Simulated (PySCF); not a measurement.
Species: C10H8 (charge +1 and doublet state).
SMILES with atom numbers: `[CH+:1]=[C:2][c:3]1[cH:4][cH:5][cH:6][cH:7][c:8]1[CH:9]=[CH2:10]` (hydrogens: H11 on C1; H12 on C4; H13 on C5; H14 on C6; H15 on C7; H16 on C9; H17, H18 on C10)

The calculation used PBE0-D3(BJ)/def2-SVP geometry optimisation, gas phase (PySCF).

(1) Give the optimised bond lengths and angles.

Answers

(1) 
```tsv
bond	length (pm)	order
C1=C2	122.0	double
C2–C3	140.6	single
C3–C4	140.4	aromatic
C4–C5	138.4	aromatic
C5–C6	142.0	aromatic
C6–C7	137.2	aromatic
C7–C8	142.1	aromatic
C8–C9	142.5	single
C9=C10	137.0	double
C3–C8	145.9	aromatic
C1–H11	107.9	single
C4–H12	109.1	single
C5–H13	109.3	single
C6–H14	109.2	single
C7–H15	109.0	single
C9–H16	109.4	single
C10–H17	109.3	single
C10–H18	109.3	single
```

Orders are formal, as drawn. A selection of angles:
```tsv
angle	degrees
C2–C1–H11	179.8
C1–C2–C3	177.8
C2–C3–C4	119.5
C2–C3–C8	120.8
C4–C3–C8	119.7
C3–C4–C5	119.9
C3–C4–H12	119.2
C5–C4–H12	120.8
C4–C5–C6	120.9
C4–C5–H13	119.7
C6–C5–H13	119.4
C5–C6–C7	120.4
C5–C6–H14	119.5
C7–C6–H14	120.1
C6–C7–C8	120.8
C6–C7–H15	119.5
C8–C7–H15	119.7
C7–C8–C9	122.9
C3–C8–C7	118.2
C3–C8–C9	118.9
C8–C9–C10	125.6
C8–C9–H16	116.5
C10–C9–H16	117.9
C9–C10–H17	120.2
C9–C10–H18	123.0
H17–C10–H18	116.7
```

Torsions: C7–C8–C9–C10 0° (synperiplanar).

The 10 heavy atoms lie in one plane (0.002 Å rms). C7 (carbon bonded to 2 C and H) is planar (angles 120.8°, 119.7° and 119.5°, sum 360.0°, 0.00 Å off the plane of its three neighbours). C5 (carbon bonded to 2 C and H) is planar (angles 120.9°, 119.7° and 119.4°, sum 360.0°, 0.00 Å off the plane of its three neighbours). C10 (carbon bonded to C and 2 H) is planar (angles 123.0°, 120.2° and 116.7°, sum 360.0°, 0.00 Å off the plane of its three neighbours). C8 (carbon bonded to 3 C) is planar (angles 122.9°, 118.9° and 118.2°, sum 360.0°, 0.00 Å off the plane of its three neighbours). C3 (carbon bonded to 3 C) is planar (angles 120.8°, 119.7° and 119.5°, sum 360.0°, 0.00 Å off the plane of its three neighbours). The 6-membered ring C3–C4–C5–C6–C7–C8 has internal angles of 118.2° to 120.9° (sum 720°, against 720° for a flat polygon); it is planar, 0.00 Å rms from its mean plane, widest ring torsion 0°.

Point group: Cs (every atom within 0.08 Å of its image). PBE0-D3(BJ)/def2-SVP frequencies: not computed here. ⟨S²⟩ = 0.790 (exact for a doublet: 0.75).

One conformer stands for the species.

Timing: the PBE0-D3(BJ)/def2-SVP geometry optimisation behind this (18 atoms in its input) took 3.6 min on one thread (processor not recorded).
